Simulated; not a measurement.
The platinum ion Pt4+, configuration [Kr] 4d10 4f14 5s1 5p6 5d6 6d1 (not the ground configuration).

Method: Dirac Kohn-Sham, PBE, spin-unpolarised, spherical densities, point nucleus; open shells fill j = l - 1/2 first; computed with a radial shooting solver on a logarithmic mesh with Libxc functionals.

Energy parts (eV):
part                       energy
total                  -501722.84
kinetic                 574252.22
electron-nucleus      -1257187.68
Hartree                 190868.58
exchange-correlation     -9655.96

Orbitals (lengths in bohr, moments of r in powers of bohr; <r^-3> diverges for s and p1/2):
| orbital | occ. | eigenvalue (eV) | <r^-3> | <r^2> | <1/r> |
|---|---|---|---|---|---|
| 1s1/2 | 2 | -78379.96 | - | 0.0004059 | 94.03 |
| 2s1/2 | 2 | -13811.32 | - | 0.006142 | 23.06 |
| 2p1/2 | 2 | -13238.03 | - | 0.004356 | 23.00 |
| 2p3/2 | 4 | -11508.73 | 19620 | 0.005546 | 18.86 |
| 3s1/2 | 2 | -3292.764 | - | 0.03993 | 8.463 |
| 3p1/2 | 2 | -3035.897 | - | 0.03646 | 8.373 |
| 3p3/2 | 4 | -2655.723 | 4536 | 0.04291 | 7.295 |
| 3d3/2 | 4 | -2228.910 | 790.7 | 0.03298 | 7.193 |
| 3d5/2 | 6 | -2146.982 | 659.2 | 0.03474 | 6.945 |
| 4s1/2 | 2 | -757.6611 | - | 0.1944 | 3.575 |
| 4p1/2 | 2 | -648.7294 | - | 0.1988 | 3.464 |
| 4p3/2 | 4 | -558.1681 | 1083 | 0.2319 | 3.091 |
| 4d3/2 | 4 | -379.9673 | 168.6 | 0.2463 | 2.886 |
| 4d5/2 | 6 | -363.1162 | 137.5 | 0.2581 | 2.799 |
| 5s1/2 | 1 | -162.6484 | - | 0.9877 | 1.456 |
| 4f5/2 | 6 | -135.3383 | 28.13 | 0.3147 | 2.416 |
| 4f7/2 | 8 | -131.8601 | 26.75 | 0.3235 | 2.382 |
| 5p1/2 | 2 | -127.1503 | - | 1.146 | 1.338 |
| 5p3/2 | 4 | -111.1767 | 189.6 | 1.347 | 1.210 |
| 5d3/2 | 4 | -61.6326 | 20.17 | 2.093 | 0.9588 |
| 5d5/2 | 2 | -59.6521 | 16.30 | 2.199 | 0.9322 |
| 6d3/2 | 1 | -23.7326 | 3.527 | 12.71 | 0.3801 |
| 6d5/2 | 0 | -23.3814 | 2.934 | 13.11 | 0.3744 |

The highest occupied level is 6d3/2 at -23.733 eV. The density falls to 0.001 e/bohr^3 at r = 4.29 bohr.

The run behind this took 0.26 s of wall time on one thread (processor not recorded).
